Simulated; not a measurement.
These are the eigenvalues of the occupied orbitals of an atom or ion with whole-number occupations (eV). Method: scalar-relativistic Kohn-Sham, LDA (Slater exchange, Perdew-Wang correlation), spin-polarised, spherical densities, point nucleus; computed with a radial shooting solver on a logarithmic mesh with Libxc functionals.

1s up: -93218.18
1s down: -93218.15
2s up: -16825.34
2s down: -16825.33
2p up: -14353.63
2p down: -14353.60
3s up: -4083.106
3s down: -4083.087
3p up: -3379.755
3p down: -3379.734
3d up: -2684.241
3d down: -2684.221
4s up: -948.7583
4s down: -948.7278
4p up: -718.3732
4p down: -718.3400
4d up: -458.6976
4d down: -458.6609
4f up: -173.4245
4f down: -173.3843
5s up: -172.0952
5s down: -172.0111
5p up: -106.2493
5p down: -106.1518
5d up: -33.3773
5d down: -33.1473
6s up: -17.5535
6s down: -16.6695
6p up: -6.2070
6p down: -5.2496

Which element is it, and in what charge state? The configuration may be excited. Open shells, if any, are filled with parallel spins first.

Answer. Z = 84, polonium, charge 0: Po in [Hg] 6p4. The list shows which subshells hold electrons but not how many an open one holds; the 1s level, -3425.7 hartree, gives Z - s = 82.8 by -(Z - s)^2/2, which with screening and relativity narrows Z to a few neighbours, and the depths of the outer levels then fix element, charge and occupations together.

Run time: the calculation behind this took 0.4 s (wall time) on one thread (processor not recorded).
